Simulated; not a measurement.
`C[Si](C)(C)C#Cc1sc(-c2sc(-c3sc(-c4sc(-c5sc(-c6sc(C#C[Si](C)(C)C)c7c6OCCO7)c6c5OCCO6)c5c4OCCO5)c4c3OCCO4)c3c2OCCO3)c2c1OCCO2` with charge +1. The state is a doublet with charge 1. Geometry r2SCAN-D4/def2-SVP, that of the neutral singlet; atoms count from 1.

```xyz
108

C    11.116   -7.660   -1.156
Si   10.803   -7.314    0.666
C     9.441   -8.442    1.309
C    12.383   -7.566    1.655
C    10.269   -5.567    0.867
C     9.917   -4.395    1.011
C     9.505   -3.068    1.164
S     7.917   -2.522    0.652
C     8.213   -0.884    1.187
C     7.205    0.129    1.065
S     5.507   -0.256    1.250
C     5.004    1.385    0.909
C     3.618    1.748    0.890
S     2.405    0.629    0.297
C     1.089    1.735    0.645
C    -0.275    1.421    0.369
S    -1.589    2.553    0.653
C    -2.794    1.429    0.044
C    -4.186    1.743   -0.009
S    -5.386    0.622   -0.624
C    -6.700    1.752   -0.364
C    -8.050    1.413   -0.711
S    -8.413    0.471   -2.138
C   -10.141    0.514   -1.834
C   -11.058   -0.126   -2.673
C   -11.860   -0.690   -3.419
Si  -13.077   -1.513   -4.523
C   -12.525   -1.289   -6.307
C   -14.756   -0.711   -4.250
C   -13.159   -3.345   -4.102
C   -10.398    1.250   -0.679
C    -9.225    1.745   -0.045
O    -9.269    2.426    1.129
C   -10.566    2.953    1.386
C   -11.626    1.890    1.173
O   -11.642    1.453   -0.185
C    -6.216    2.934    0.185
C    -4.812    2.921    0.390
O    -4.132    3.982    0.904
C    -4.890    5.188    0.839
C    -6.313    4.948    1.305
O    -6.977    4.027    0.446
C    -2.180    0.244   -0.348
C    -0.778    0.239   -0.167
O     0.002   -0.826   -0.494
C    -0.677   -1.747   -1.347
C    -2.079   -2.014   -0.835
O    -2.858   -0.819   -0.856
C     1.604    2.915    1.174
C     3.016    2.924    1.323
O     3.681    3.963    1.891
C     2.807    4.844    2.589
C     1.575    5.150    1.761
O     0.818    3.963    1.542
C     6.120    2.185    0.693
C     7.355    1.481    0.781
O     8.549    2.071    0.520
C     8.407    3.317   -0.155
C     7.308    4.148    0.477
O     6.052    3.494    0.344
C     9.493   -0.777    1.721
C    10.222   -1.998    1.694
O    11.483   -2.109    2.171
C    12.089   -0.840    2.403
C    11.122    0.093    3.104
O     9.992    0.356    2.280
H    10.203   -7.496   -1.753
H    11.901   -6.998   -1.556
H    11.439   -8.704   -1.308
H     9.727   -9.501    1.201
H     8.502   -8.285    0.754
H     9.238   -8.250    2.375
H    13.182   -6.895    1.302
H    12.219   -7.359    2.724
H    12.743   -8.604    1.559
H   -11.529   -1.731   -6.472
H   -12.466   -0.221   -6.573
H   -13.231   -1.776   -7.000
H   -15.524   -1.180   -4.889
H   -14.724    0.365   -4.488
H   -15.078   -0.814   -3.201
H   -13.884   -3.865   -4.750
H   -12.177   -3.827   -4.237
H   -13.466   -3.498   -3.055
H   -10.566    3.298    2.430
H   -10.756    3.818    0.721
H   -11.430    1.027    1.837
H   -12.630    2.285    1.386
H    -4.894    5.569   -0.200
H    -4.380    5.915    1.486
H    -6.310    4.558    2.340
H    -6.895    5.880    1.276
H    -0.078   -2.669   -1.353
H    -0.722   -1.338   -2.374
H    -2.035   -2.410    0.198
H    -2.600   -2.740   -1.475
H     3.381    5.760    2.793
H     2.505    4.388    3.552
H     1.874    5.587    0.789
H     0.912    5.855    2.283
H     8.174    3.140   -1.222
H     9.380    3.825   -0.082
H     7.531    4.318    1.547
H     7.212    5.120   -0.028
H    12.979   -1.026    3.021
H    12.406   -0.397    1.439
H    11.593    1.064    3.312
H    10.793   -0.359    4.060
```

Single mean-field runs in def2-SVP are fitted with def2-universal-jkfit.

Problem. Estimate the Mulliken populations of the heavy atoms from the PBE0/def2-SVP orbitals of the program.

Solution. 
```json
{"atom": "C1", "charge (e)": "-0.32", "spin (α − β)": "0.00"}
{"atom": "Si2", "charge (e)": "0.51", "spin (α − β)": "0.00"}
{"atom": "C3", "charge (e)": "-0.32", "spin (α − β)": "0.00"}
{"atom": "C4", "charge (e)": "-0.32", "spin (α − β)": "0.00"}
{"atom": "C5", "charge (e)": "-0.39", "spin (α − β)": "0.07"}
{"atom": "C6", "charge (e)": "0.17", "spin (α − β)": "-0.04"}
{"atom": "C7", "charge (e)": "-0.23", "spin (α − β)": "0.08"}
{"atom": "S8", "charge (e)": "0.20", "spin (α − β)": "0.00"}
{"atom": "C9", "charge (e)": "-0.18", "spin (α − β)": "-0.02"}
{"atom": "C10", "charge (e)": "-0.16", "spin (α − β)": "0.11"}
{"atom": "S11", "charge (e)": "0.19", "spin (α − β)": "-0.01"}
{"atom": "C12", "charge (e)": "-0.18", "spin (α − β)": "0.01"}
{"atom": "C13", "charge (e)": "-0.16", "spin (α − β)": "0.14"}
{"atom": "S14", "charge (e)": "0.22", "spin (α − β)": "-0.03"}
{"atom": "C15", "charge (e)": "-0.13", "spin (α − β)": "0.06"}
{"atom": "C16", "charge (e)": "-0.12", "spin (α − β)": "0.09"}
{"atom": "S17", "charge (e)": "0.24", "spin (α − β)": "-0.03"}
{"atom": "C18", "charge (e)": "-0.11", "spin (α − β)": "0.13"}
{"atom": "C19", "charge (e)": "-0.14", "spin (α − β)": "0.01"}
{"atom": "S20", "charge (e)": "0.22", "spin (α − β)": "-0.02"}
{"atom": "C21", "charge (e)": "-0.17", "spin (α − β)": "0.14"}
{"atom": "C22", "charge (e)": "-0.19", "spin (α − β)": "-0.02"}
{"atom": "S23", "charge (e)": "0.21", "spin (α − β)": "0.00"}
{"atom": "C24", "charge (e)": "-0.23", "spin (α − β)": "0.09"}
{"atom": "C25", "charge (e)": "0.17", "spin (α − β)": "-0.04"}
{"atom": "C26", "charge (e)": "-0.38", "spin (α − β)": "0.07"}
{"atom": "Si27", "charge (e)": "0.51", "spin (α − β)": "0.00"}
{"atom": "C28", "charge (e)": "-0.32", "spin (α − β)": "0.00"}
{"atom": "C29", "charge (e)": "-0.32", "spin (α − β)": "0.00"}
{"atom": "C30", "charge (e)": "-0.32", "spin (α − β)": "0.00"}
{"atom": "C31", "charge (e)": "0.23", "spin (α − β)": "-0.04"}
{"atom": "C32", "charge (e)": "0.20", "spin (α − β)": "0.05"}
{"atom": "O33", "charge (e)": "-0.33", "spin (α − β)": "0.01"}
{"atom": "C34", "charge (e)": "0.12", "spin (α − β)": "0.00"}
{"atom": "C35", "charge (e)": "0.13", "spin (α − β)": "0.00"}
{"atom": "O36", "charge (e)": "-0.32", "spin (α − β)": "0.00"}
{"atom": "C37", "charge (e)": "0.24", "spin (α − β)": "-0.04"}
{"atom": "C38", "charge (e)": "0.13", "spin (α − β)": "0.07"}
{"atom": "O39", "charge (e)": "-0.35", "spin (α − β)": "0.02"}
{"atom": "C40", "charge (e)": "0.13", "spin (α − β)": "0.00"}
{"atom": "C41", "charge (e)": "0.13", "spin (α − β)": "0.00"}
{"atom": "O42", "charge (e)": "-0.33", "spin (α − β)": "0.00"}
{"atom": "C43", "charge (e)": "0.16", "spin (α − β)": "0.00"}
{"atom": "C44", "charge (e)": "0.17", "spin (α − β)": "0.03"}
{"atom": "O45", "charge (e)": "-0.35", "spin (α − β)": "0.01"}
{"atom": "C46", "charge (e)": "0.12", "spin (α − β)": "0.00"}
{"atom": "C47", "charge (e)": "0.13", "spin (α − β)": "0.00"}
{"atom": "O48", "charge (e)": "-0.35", "spin (α − β)": "0.01"}
{"atom": "C49", "charge (e)": "0.13", "spin (α − β)": "0.04"}
{"atom": "C50", "charge (e)": "0.24", "spin (α − β)": "-0.02"}
{"atom": "O51", "charge (e)": "-0.33", "spin (α − β)": "0.00"}
{"atom": "C52", "charge (e)": "0.12", "spin (α − β)": "0.00"}
{"atom": "C53", "charge (e)": "0.13", "spin (α − β)": "0.00"}
{"atom": "O54", "charge (e)": "-0.34", "spin (α − β)": "0.01"}
{"atom": "C55", "charge (e)": "0.20", "spin (α − β)": "0.05"}
{"atom": "C56", "charge (e)": "0.20", "spin (α − β)": "-0.03"}
{"atom": "O57", "charge (e)": "-0.33", "spin (α − β)": "0.00"}
{"atom": "C58", "charge (e)": "0.13", "spin (α − β)": "0.00"}
{"atom": "C59", "charge (e)": "0.13", "spin (α − β)": "0.00"}
{"atom": "O60", "charge (e)": "-0.33", "spin (α − β)": "0.01"}
{"atom": "C61", "charge (e)": "0.20", "spin (α − β)": "0.04"}
{"atom": "C62", "charge (e)": "0.23", "spin (α − β)": "-0.03"}
{"atom": "O63", "charge (e)": "-0.32", "spin (α − β)": "0.00"}
{"atom": "C64", "charge (e)": "0.13", "spin (α − β)": "0.00"}
{"atom": "C65", "charge (e)": "0.12", "spin (α − β)": "0.00"}
{"atom": "O66", "charge (e)": "-0.33", "spin (α − β)": "0.01"}
```
Mulliken values depend strongly on the basis.

Problem. Where does the spin sit?

Solution. Summed by element: C 1.00, Si -0.01, S -0.10, O 0.08, H 0.02, of 1 unpaired in all. Largest on single atoms: C21 0.14, C13 0.14, C18 0.13.

Problem. And the Mayer bond orders between heavy atoms (over 0.3, the first 40 of 77)?

Solution. C1–Si2 1.03 (1.88 Å); Si2–C3 1.03 (1.88 Å); Si2–C4 1.03 (1.88 Å); Si2–C5 0.83 (1.84 Å); C5–C6 2.69 (1.23 Å); C6–C7 1.06 (1.40 Å); C7–S8 1.09 (1.76 Å); C7–C62 1.44 (1.39 Å); S8–C9 1.10 (1.75 Å); C9–C10 1.14 (1.43 Å); C9–C61 1.45 (1.39 Å); C10–S11 1.11 (1.75 Å); C10–C56 1.45 (1.39 Å); S11–C12 1.09 (1.75 Å); C12–C13 1.17 (1.43 Å); C12–C55 1.44 (1.39 Å); C13–S14 1.10 (1.75 Å); C13–C50 1.41 (1.39 Å); S14–C15 1.09 (1.75 Å); C15–C16 1.33 (1.43 Å); C15–C49 1.36 (1.39 Å); C16–S17 1.07 (1.76 Å); C16–C44 1.35 (1.39 Å); S17–C18 1.08 (1.76 Å); C18–C19 1.31 (1.43 Å); C18–C43 1.36 (1.39 Å); C19–S20 1.08 (1.75 Å); C19–C38 1.38 (1.39 Å); S20–C21 1.11 (1.75 Å); C21–C22 1.14 (1.43 Å); C21–C37 1.43 (1.39 Å); C22–S23 1.10 (1.75 Å); C22–C32 1.45 (1.39 Å); S23–C24 1.09 (1.76 Å); C24–C25 1.06 (1.40 Å); C24–C31 1.44 (1.39 Å); C25–C26 2.70 (1.23 Å); C26–Si27 0.83 (1.84 Å); Si27–C28 1.03 (1.88 Å); Si27–C29 1.03 (1.88 Å).
